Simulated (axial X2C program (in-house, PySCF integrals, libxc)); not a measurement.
Spin–orbit effects along a row: molecules with At, PBE0

All values come from calculations with an axial X2C code built on PySCF integrals, spin-free (one-electron X2C) or two-component (2c: spin–orbit coupling with atomic mean-field Coulomb and Gaunt terms, which also bring small scalar terms), in Dyall basis sets with cores contracted in-house; open shells are unrestricted.

Basis sets: At dyall-cv3z, B dyall-v3z, Be dyall-cv3z, C dyall-v3z, F dyall-av3z, Li dyall-cv3z, N dyall-av3z.

| molecule | spin-free state | Re (Å) | ωe (cm⁻¹) | De (eV) | 2c state | Re 2c (Å) | ωe 2c (cm⁻¹) | De 2c (eV) |
| --- | --- | --- | --- | --- | --- | --- | --- | --- |
| LiAt | M_S = 0, Λ = 0 | 2.475 | 467.2 | 3.40 | Ω = 0 | 2.494 | 449.2 | 2.63 |
| BeAt | M_S = 1/2, Λ = 0 | 2.269 | 565.9 | 2.59 | Ω = 1/2 | 2.295 | 531.1 | 1.83 |
| BAt | M_S = 0, Λ = 0 | 2.227 | 541.5 | 3.43 | Ω = 0 | 2.251 | 516.0 | 2.72 |
| AtC | M_S = 1/2, Λ = 1 | 2.119 | 606.4 | 2.72 | Ω = 1/2 | 2.140 | 578.2 | 2.26 |
| AtN | M_S = 1, Λ = 0 | 2.059 | 585.7 | 1.87 | Ω = 1 | 2.096 | 527.2 | 1.25 |
| AtF | M_S = 0, Λ = 0 | 1.996 | 592.1 | 2.87 | Ω = 0 | 2.050 | 522.4 | 2.65 |

Problem. Work out the shifts from the spin-free to the two-component result.

Solution. 

```csv
molecule,2c state,ΔRe (Å),Δωe (cm⁻¹),ΔDe (eV)
LiAt,Ω = 0,0.019,-18.0,-0.77
BeAt,Ω = 1/2,0.026,-34.8,-0.76
BAt,Ω = 0,0.024,-25.5,-0.71
AtC,Ω = 1/2,0.021,-28.2,-0.46
AtN,Ω = 1,0.037,-58.5,-0.62
AtF,Ω = 0,0.054,-69.7,-0.22
```

Shifts of one unit in the last digit are rounding.

Each entry is the lowest single determinant of a limited PBE0 search at one distance. De goes to single-determinant-based atoms at the same level (for ions the charge split of lowest energy) and is withheld (n/a) where an atom does not fit its ground term or J level. Main or longest-lived isotopes. One determinant is a doubtful description, or other states lie close, for AtN; these need not be ground states, and all values refer to the states named. Some open-shell Ω = 0 determinants are out of reach, so the Ω given for AtN need not be the lowest component. With several unpaired electrons the Ω given is that of one determinant, not necessarily of the lowest component. Some light 2c atoms are not at their ground J level, so De misses part of their lowering (0.04 eV or less). The functionals have no current term, which raises determinants with orbital currents.

Run times: 12 timed runs behind this (inputs of 2 atoms) took 4.7 to 16 s of wall time each (median 7.3 s), on 1 to 2 threads of various AMD EPYC and Arm Neoverse processors. The hosts were shared with other jobs.
